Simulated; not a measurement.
Reactions of H6OSeSi2 (`O[SiH2][SiH2][SeH]`).

Program: an electronic-structure code. Geometries: PBE0-D4/def2-TZVP. ΔE: electronic, gas phase. CBS: MP2 limit from def2 TZ/QZ plus the TZ coupled-cluster correction, frozen cores. This one scheme is used for every species. No spin–orbit coupling; open shells (•) take unrestricted orbitals. def2 core potentials past Kr. For Se, Te outer-core shells are correlated without core-valence functions, which leaves a few kJ/mol of doubt a bond. Scalar relativity is left out up to krypton. Each species was taken in one conformer, which may not be the lowest.

(1) Order these by ΔE at CCSD(T)/CBS, lowest first. (Estimate.)
A. `O[SiH2][SiH2][SeH]` + `O=CO` → `O=CO[SiH2][SiH2]O` + H₂Se
B. `O[SiH2][SiH2][SeH]` + `[SiH3][TeH]` → `[SeH][SiH2][TeH]` + `O[SiH2][SiH3]`
C. `O[SiH2][SiH2][SeH]` + H₂Te → `[SeH][SiH2][TeH]` + `O[SiH3]`
D. `O[SiH2][SiH2][SeH]` + `O=CO` → `O=C(O)[SeH]` + `O[SiH2][SiH3]`
E. `O[SiH2][SiH2][SeH]` → `O[SiH2]`• + `[SiH2][SeH]`•
F. `O[SiH2][SiH2][SeH]` + CH₃OH → `CO[SiH2][SeH]` + `O[SiH3]`
G. `O[SiH2][SiH2][SeH]` + H₂Se → `[SeH][SeH]` + `O[SiH2][SiH3]`
H. `O[SiH2][SiH2][SeH]` + `C#C[SiH2]O` → `O[SiH2]C#C[SiH2]O` + `[SiH3][SeH]`

Largest T1 diagnostic: 0.016, for `O=CO`.

## Answers

(1) F (-91.6 kJ/mol), C (-63.0 kJ/mol), H (-41.8 kJ/mol), A (-22.1 kJ/mol), B (+3.7 kJ/mol), G (+70.5 kJ/mol), D (+94.9 kJ/mol), E (+331.1 kJ/mol).

Wall-clock times of runs on species here (3 to 12 atoms): PBE0-D4/def2-TZVP relaxation (18 runs), 1.4 s to 1.8 min each on 2 to 4 threads, plus one NVIDIA H100 GPU for one of the runs; PBE0-D4/def2-TZVP vibrational analysis (16 runs), 1.5 s to 4.1 min each on 2 to 4 threads. They ran on various AMD EPYC, Arm Neoverse and Intel Xeon processors (where recorded). Some hosts and some GPUs were shared, so the times are rough. The program was a development build.
